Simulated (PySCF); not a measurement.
HF2OS, charge +1, singlet, at a GFN2-xTB geometry.

Here is a job for PySCF.
```python
from pyscf import gto, scf, dft

mol = gto.Mole()
mol.atom = '''
    O     1.29223798   -0.53634598    0.12438406
    S    -0.12233129   -0.08572590    0.46242826
    F    -0.98017879   -0.70632344   -0.73527068
    F    -0.16480630    1.39870553   -0.12933654
    H     1.92426265   -0.56905663   -0.61245951
'''
mol.basis = '3-21g'
mol.charge = 1
mol.verbose = 3
mol.build()

mf = dft.RKS(mol)
mf.xc = 'lda,vwn'
mf.kernel()
```

What does this run give for the total energy, HOMO-LUMO gap, Mulliken (on the basis functions themselves) charges in atom order, nuclear repulsion energy, number of basis functions?


total energy: -666.6251 Eh
HOMO-LUMO gap: 6.48 eV
Mulliken (on the basis functions themselves) charges in atom order: O1 -0.62, S2 1.49, F3 -0.20, F4 -0.20, H5 0.53
nuclear repulsion energy: 200.6637 Eh
number of basis functions: 42
